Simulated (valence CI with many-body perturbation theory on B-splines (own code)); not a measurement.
# Energy levels of Bk⁴⁸⁺

Computed by configuration interaction combined with many-body perturbation theory (CI+MBPT): three valence electrons over a frozen Dirac-Fock core [Kr] 4d10, radial functions for each j: 7 s, 7 p, 7 d, 7 f, 4 g, 2 h, with the one-electron correlation potential Σ1, the two-electron term Σ2, the three-electron term Σ3, Breit, model QED; selected CI, second order for the rest, scaled by the run's own slope (own B-spline code, finite nucleus).

The last digits are not significant, and no measured levels were compared; by estimate large intervals hold to a few tenths of a per cent, small ones and those within an open d or f shell to about a per cent. The list stops below the first excitations out of the core.

Levels 1 to 41 of 41, with energies above the lowest level, (4f5/2^3) J=9/2. "Leading %" is the weight of the configuration and term that name the level; weights of strongly mixed levels are sums over their largest components and can fall short. In the jj column 3d3/2^4 stands for four electrons in 3d with j = 3/2. Lifetimes count E1, E2, E3, M1 and M2 decay at the calculated energies, and are blank where another channel may lead or the interval is too uncertain; long ones can be off by a factor of two.

```csv
No.,Configuration,Term,J,E (eV),Leading %,Second component,Lifetime,Leading jj
1,4f³,⁴I°,9/2,0.000,60,32 % 4f³ ²H°,,4f5/2^3 (97 %)
2,4f³,²D°,3/2,7.867,43,34 % 4f³ ⁴F°,,4f5/2^3 (97 %)
3,4f³,⁴G°,5/2,12.880,43,34 % 4f³ ²F°,17.8 ms,4f5/2^3 (95 %)
4,4f³,⁴I°,11/2,17.908,87,12 % 4f³ ²H°,11.1 μs,4f5/2^2 4f7/2 (99 %)
5,4f³,²G°,9/2,22.097,35,29 % 4f³ ⁴I°,17.4 μs,4f5/2^2 4f7/2 (97 %)
6,4f³,²K°,13/2,24.695,52,37 % 4f³ ⁴I°,371 μs,4f5/2^2 4f7/2 (92 %)
7,4f³,⁴F°,5/2,25.016,64,20 % 4f³ ²D°,20.9 μs,4f5/2^2 4f7/2 (99 %)
8,4f³,⁴S°,3/2,25.302,37,31 % 4f³ ⁴F°,22.5 μs,4f5/2^2 4f7/2 (98 %)
9,4f³,²G°,7/2,25.441,54,24 % 4f³ ⁴F°,69.2 μs,4f5/2^2 4f7/2 (99 %)
10,4f³,²L°,15/2,28.463,43,42 % 4f³ ²K°,3.94 ms,4f5/2^2 4f7/2 (94 %)
11,4f³,⁴G°,7/2,28.910,60,21 % 4f³ ⁴F°,17.3 μs,4f5/2^2 4f7/2 (96 %)
12,4f³,⁴D°,1/2,31.377,63,37 % 4f³ ²P°,22.5 μs,4f5/2^2 4f7/2 (99 %)
13,4f³,⁴D°,5/2,31.455,39,32 % 4f³ ²D°,17.2 μs,4f5/2^2 4f7/2 (97 %)
14,4f³,⁴D°,3/2,31.521,43,36 % 4f³ ²D°,47.0 μs,4f5/2^2 4f7/2 (96 %)
15,4f³,²I°,11/2,31.710,42,42 % 4f³ ²H°,214 μs,4f5/2^2 4f7/2 (97 %)
16,4f³,²H°,9/2,34.211,35,25 % 4f³ ⁴G°,229 μs,4f5/2^2 4f7/2 (86 %)
17,4f³,⁴I°,13/2,39.310,62,34 % 4f³ ²K°,6.81 μs,4f5/2 4f7/2^2 (93 %)
18,4f³,²H°,9/2,43.257,41,31 % 4f³ ⁴F°,7.96 μs,4f5/2 4f7/2^2 (97 %)
19,4f³,⁴F°,7/2,44.049,45,33 % 4f³ ²G°,10.7 μs,4f5/2 4f7/2^2 (83 %)
20,4f³,⁴I°,15/2,44.179,51,43 % 4f³ ²L°,15.1 μs,4f5/2 4f7/2^2 (86 %)
21,4f³,²H°,11/2,44.537,69,15 % 4f³ ⁴G°,14.0 μs,4f5/2 4f7/2^2 (94 %)
22,4f³,⁴S°,3/2,45.775,38,30 % 4f³ ²D°,8.75 μs,4f5/2 4f7/2^2 (97 %)
23,4f³,⁴D°,7/2,45.966,47,23 % 4f³ ²G°,25.1 μs,4f5/2^2 4f7/2 (56 %)
24,4f³,²D°,5/2,48.112,69,21 % 4f³ ⁴F°,13.5 μs,4f5/2 4f7/2^2 (98 %)
25,4f³,⁴G°,9/2,48.560,41,38 % 4f³ ²H°,9.84 μs,4f5/2 4f7/2^2 (93 %)
26,4f³,⁴G°,11/2,50.163,38,36 % 4f³ ²I°,16.6 μs,4f5/2 4f7/2^2 (96 %)
27,4f³,²P°,1/2,50.170,63,37 % 4f³ ⁴D°,14.4 μs,4f5/2 4f7/2^2 (99 %)
28,4f³,²I°,13/2,51.021,86,13 % 4f³ ²K°,23.8 μs,4f5/2 4f7/2^2 (99 %)
29,4f³,²L°,17/2,51.969,100,,26.1 μs,4f5/2 4f7/2^2 (100 %)
30,4f³,²D°,3/2,52.425,46,39 % 4f³ ⁴D°,,4f5/2 4f7/2^2 (97 %)
31,4f³,²F°,5/2,53.959,49,30 % 4f³ ⁴D°,5.85 μs,4f5/2 4f7/2^2 (98 %)
32,4f³,²F°,7/2,57.183,39,32 % 4f³ ²G°,13.5 μs,4f5/2 4f7/2^2 (73 %)
33,4f³,²G°,9/2,58.652,77,14 % 4f³ ²H°,,4f5/2 4f7/2^2 (84 %)
34,4f³,²F°,7/2,61.188,53,36 % 4f³ ²G°,16.7 μs,4f5/2 4f7/2^2 (90 %)
35,4f³,²K°,15/2,62.361,52,34 % 4f³ ⁴I°,,4f7/2^3 (92 %)
36,4f³,²G°,9/2,65.950,51,24 % 4f³ ²H°,,4f7/2^3 (89 %)
37,4f³,²H°,11/2,68.564,52,32 % 4f³ ⁴G°,,4f7/2^3 (95 %)
38,4f³,²D°,5/2,68.592,46,39 % 4f³ ²F°,,4f5/2 4f7/2^2 (61 %)
39,4f³,²D°,3/2,68.799,45,38 % 4f³ ²P°,,4f7/2^3 (98 %)
40,4f³,²F°,5/2,80.169,75,18 % 4f³ ²D°,,4f7/2^3 (60 %)
41,4f³,²F°,7/2,82.829,65,21 % 4f³ ²G°,4.16 μs,4f7/2^3 (88 %)
```

The ionisation energy to 4f² ³H4 of the next ion comes out as 2525 eV (NIST: 2490 ± 120 eV (theoretical)). All 41 levels together are meant to be complete up to 264.926 eV.

Timing: the calculation behind this needed 53 s on one thread of Intel Xeon at 2.3 GHz. The host was shared with other jobs.
